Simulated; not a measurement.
Species: C₂H₄NSi, SMILES `C#C[N+][SiH3]` (charge 1, multiplicity 1).

Give a relaxed geometry from B3LYP-D3(BJ)/def2-TZVP.

Several could match; the one computed here: the end point of this relaxation (other conformers can exist; outside a Z-matrix the atoms follow the SMILES, hydrogens last).
Bond lengths (Å): C1–C2 1.348, C1–H5 1.089, C2–N3 1.174, N3–Si4 1.814, Si4–H6 1.476, Si4–H7 1.467, Si4–H8 1.467. Bond angles (°): C2–C1–H5 123.4, C1–C2–N3 168.7, C2–N3–Si4 178.4, N3–Si4–H6 97.8, N3–Si4–H7 104.2, N3–Si4–H8 104.5, H6–Si4–H7 115.2, H6–Si4–H8 115.2, H7–Si4–H8 116.6.
